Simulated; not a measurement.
Total energies of Cr(3-Clacac)3 (C₁₅H₁₈Cl₃CrO₆) from the program at PBE-D4/def2-TZVP, gas phase (1 Eh = 27.2114 eV = 2625.5 kJ/mol). The reference geometry is relaxed at PBE-D4/def2-SVP.

```json
{"state": "charge 0 quartet", "geometry": "reference", "energy (Eh)": "-3457.58292"}
{"state": "charge -1 triplet", "geometry": "reference", "energy (Eh)": "-3457.63410"}
{"state": "free Cr atom (septet)", "geometry": "–", "energy (Eh)": "-1044.19823"}
{"state": "free O atom (triplet)", "geometry": "–", "energy (Eh)": "-75.00967"}
{"state": "free C atom (triplet)", "geometry": "–", "energy (Eh)": "-37.79597"}
{"state": "free Cl atom (doublet)", "geometry": "–", "energy (Eh)": "-459.95840"}
{"state": "free H atom (doublet)", "geometry": "–", "energy (Eh)": "-0.49962"}
```

Single mean-field runs in def2-TZVP are fitted with def2-universal-jkfit.

(1) Work out the vertical electron affinity, to the triplet.

(2) What is the binding energy per atom against free atoms?

(1) E(charge 0 quartet) − E(charge -1 triplet) = -3457.58292 − (-3457.63410) = 0.05118 Eh = 1.39 eV. The basis lacks diffuse functions, which makes affinities too small.

(2) Atoms: 1 × (-1044.19823) + 6 × (-75.00967) + 15 × (-37.79597) + 3 × (-459.95840) + 18 × (-0.49962) = -3450.06416 Eh. Binding: -3450.06416 − (-3457.58292) = 7.51876 Eh = 204.60 eV, or 4.76 eV for each of 43 atoms (no zero-point energy, no counterpoise term).

At PBE-D4/def2-TZVP the charge -1 triplet is spin-contaminated (final ⟨S²⟩ up to 2.28, 2.00 for a pure state). At PBE-D4/def2-TZVP the highest occupied level of the charge -1 triplet lies above zero (up to 0.44 eV). By energy differences its removal costs 1.39 eV (vertical, to the charge 0 quartet, at PBE-D4/def2-TZVP); self-interaction error and the lack of diffuse functions both raise the level.  The doublet lies 0.80 eV above the quartet at this level but is left out (at the level of its geometry, ⟨S²⟩ 1.70, where a pure state has 0.75).

Timing: of two timed runs behind this (PBE-D4/def2-TZVP single point; inputs of 43 atoms), the shorter took 16 s of wall time and the longer 21 s, on one NVIDIA H100 GPU, with 2 threads of AMD EPYC 7R13. Launch command: `dft run in.yaml --threads 2 --pin off --events-out ev --progress --plain --max-ram 32768MiB --backend cuda --devices 0, --max-vram 18GiB`. The hosts and some GPUs were shared with other jobs. The program was a development build.
